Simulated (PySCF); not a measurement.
Spinor energies of Am⁵⁵⁺ (americium, charge +55)

Start: [Kr] 4d4; 4d3/2 filled at m_j = -3/2, -1/2, +1/2, +3/2. Calculated with PySCF 2.14 in an uncontracted even-tempered set (16 s from 8.9 bohr⁻², ratio 2.8; 14 p from 12 bohr⁻², ratio 2.8; 9 d from 12 bohr⁻², ratio 2.8; 3 f from 44 bohr⁻², ratio 3): generalised Hartree-Fock with the X2C-1e Hamiltonian and a Gaussian nucleus; one run each with spin-orbit coupling (SO) switched off, then screened by Boettger's factors.

```tsv
spinor shell	electrons	ε, spin-free (eV)	ε, screened SO (eV)	weight of nominal j (screened SO)	rms radius, screened SO (bohr)
1s1/2	2	-128801.0	-128695.9	1.000	0.0145
2s1/2	2	-26991.1	-26953.4	1.000	0.0589
2p1/2	2	-22773.2	-26110.1	1.000	0.0492
2p3/2	4	-22773.2	-21605.0	1.000	0.0591
3s1/2	2	-9107.2	-9091.8	1.000	0.149
3p1/2	2	-7917.2	-8715.1	1.000	0.141
3p3/2	4	-7917.2	-7623.4	1.000	0.160
3d3/2	4	-6930.8	-7059.2	1.000	0.138
3d5/2	6	-6930.8	-6830.6	1.000	0.143
4s1/2	2	-4170.7	-4164.5	1.000	0.311
4p1/2	2	-3739.2	-4012.9	1.000	0.306
4d3/2	4	-3371.4	-3404.7	1.000	0.318
```

(1) Where does 4p3/2 lie, and what is the 4p spin-orbit splitting (screened SO)?

```csv
quantity,spin-free,screened SO
E (hartree),-28046.47931,-28158.74097
M_J,0,0
⟨J²⟩,4.001,0.000
⟨L²⟩,6.000,2.655
⟨S²⟩,6.000,2.655
```

Breit and QED terms are absent; they matter most for the inner s and p1/2 levels.

Densities and radii are taken from the X2C orbitals without a picture-change correction, which distorts them close to the nucleus.

Without spin-orbit coupling the j labels of p, d and f shells carry no meaning; the spin-free column gives the mean over the occupied spinors of each nl shell, and its ⟨J²⟩ belongs to a mixture of degenerate components.

Results:

(1) At -3635.4 eV, 377.42 eV above 4p1/2.

Of two timed runs behind this, the shorter took 7.4 s of wall time and the longer 17 s, on one thread of Arm Neoverse V1. The hosts were shared with other jobs, which can slow a run. Work shared with other runs, such as the integrals, isn't counted.
